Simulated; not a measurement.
An input meant for NbCl3O⁺, that is NbOCl3 with one electron fewer (charge 1, doublet; atoms displaced at random, 0.15 Å in each coordinate; with a point charge).

```yaml
crystal:
  periodic: [false, false, false]
  atoms:
    - {symbol: Nb, position_ang: [-0.242683, -0.181280, 0.127981]}
    - {symbol: O, position_ang: [0.031529, -0.021985, 2.124884]}
    - {symbol: Cl, position_ang: [2.042444, -0.013120, -0.434518]}
    - {symbol: Cl, position_ang: [-1.308497, 2.031899, -0.587595]}
    - {symbol: Cl, position_ang: [-1.085610, -1.946438, -0.686895]}
basis:
  gaussian: {orbitals: ANO-RCC-VTZP, point_charges: [{charge: 2.00, position_ang: [4.989, -0.476, 0.231]}]}
total_charge: 1
magnetization: {spin_polarized: true, initial_magnetization: 1}
hamiltonian: {xc: {name: wB97X-D}}
scf: {omitted_lower_state_checks: [starts]}
```

```sh
$ dft run in.yaml --threads 4 --pin off --events-out ev --progress --plain --max-ram 3916MiB
```

It prints (some lines left out):

```
Error: YAML parse error: error: line 13 column 19: hamiltonian.xc: no functional is named "wB97X-D"; the names, which are not case-sensitive, are SVWN5, SPW92, PBE, PBE0, PBEsol, revPBE, revPBE0, RPBE, rPW86-PBE, HSE06, wPBEh, LC-wPBE, HISS, HF, BLYP, B3LYP, B3LYP5, BHLYP, CAM-B3LYP, r2SCAN, r2SCANh, r2SCAN0, r2SCAN50, B97, wB97, wB97X, wB97X-V, B97M-V, wB97M-V, B2PLYP, B2GP-PLYP, PBE0-DH, PBE-QIDH
11 | total_charge: 1
12 | magnetization: {spin_polarized: true, initial_magnetization: 1}
13 | hamiltonian: {xc: {name: wB97X-D}}
14 | scf: {omitted_lower_state_checks: [starts]}
```

**Question.** What is wrong with this run?

**Answer.** The method's name isn't one that the program takes here. The program refused the input.

The calculation behind this (5 atoms in its input) lasted 0.05 s of wall time on 4 threads of Arm Neoverse V2. The host was shared, so the time is rough. The program was a development build.
